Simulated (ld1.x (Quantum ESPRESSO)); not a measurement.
## Pseudopotential generation for Gd: ultrasoft, PBEsol, scalar-relativistic.

The input file (ld1.x (Quantum ESPRESSO) 7.5):

```
&input
   title='Gd', zed=64., rel=1, dft='PBESOL', iswitch=3,
   config='[Xe] 4f7 5d1 6s2 6p0',
   nld=4, rlderiv=3.15, eminld=-6.0, emaxld=5.0, deld=0.02
 /
 &inputp
   pseudotype=3, tm=.true., lloc=-2, rcloc=1.80,
   nlcc=.true., new_core_ps=.true., rcore=0.60,
   which_augfun='PSQ', rmatch_augfun_nc=.true.,
   file_pseudopw='Gd.UPF', file_wfcaegen='ae.wfc', file_wfcncgen='nc.wfc', file_beta='beta', file_chi='chi', file_wfcusgen='us.wfc'
 /
8
5S  1  0   2.00   0.00  1.70  1.80  0.0
6S  2  0   2.00   0.00  1.70  1.80  0.0
5P  2  1   6.00   0.00  2.10  2.40  0.0
6P  3  1   0.00   0.00  2.10  2.40  0.0
5D  3  2   1.00   0.00  2.45  2.90  0.0
5D  3  2   0.00   3.00  2.45  2.90  0.0
4F  4  3   7.00   0.00  0.50  0.65  0.0
4F  4  3   0.00   3.65  0.50  0.65  0.0
 &test
   configts(1)='4f7 5s2 5p6 5d1 6s2 6p0'
 /
```

Command:

```bash
ld1.x < Gd.in > Gd.out
```

The program printed (shortened: banner, matrices, multipoles, cross overlaps and the repeated all-electron block are left out):

```
[... start of the log left out ...]

     ------------------------ End of All-electron run ------------------------

     --------------------- Generating US pseudopotential ---------------------

      Generating local potential from pseudized AE potential:
      Matching radius rcloc =   1.8000
      Enforcing V''(0)=0 (lloc=-2)

      Local pseudo, rcloc= 1.806 Estimated cut-off energy=     9.71 Ry

      Computing core charge for nlcc:

       r > 0.60 : true rho core
      Core charge pseudized with two Bessel functions
      Integrated core pseudo-charge :  23.50
      Wfc-us  5S rcutus= 1.806  Estimated cut-off energy=    16.13 Ry
      Wfc-us  6S rcutus= 1.806  Estimated cut-off energy=    29.79 Ry
      Wfc-us  5P rcutus= 2.378  Estimated cut-off energy=    15.02 Ry
      Wfc-us  6P rcutus= 2.378  Estimated cut-off energy=    27.43 Ry
      Wfc-us  5D rcutus= 2.904  Estimated cut-off energy=    13.56 Ry
      Wfc-us  5D rcutus= 2.904  Estimated cut-off energy=    13.24 Ry
      Wfc-us  4F rcutus= 0.648  Estimated cut-off energy=   365.23 Ry
      Wfc-us  4F rcutus= 0.648  Estimated cut-off energy=   378.01 Ry

      Problem with multipole  5  2:  5  2 l3=  4     -0.0000158

     Q pseudized with Bessel functions
     Expected ecutrho=    2402.6813 due to l1=  3   l2=  3

 %%%%%%%%%%%%%%%%%%%%%%%%%%%%%%%%%%%%%%%%%%%%%%%%%%%%%%%%%%%%%%%%%%%%%%%%%%%%%%
     Error in routine chargeps (1):
     negative rho
 %%%%%%%%%%%%%%%%%%%%%%%%%%%%%%%%%%%%%%%%%%%%%%%%%%%%%%%%%%%%%%%%%%%%%%%%%%%%%%

     stopping ...
```

The run stopped because the spherical valence density built from the smooth waves and the augmentation charge turned negative at some radius.

The run took about 0.22 s on one core of a shared server CPU.
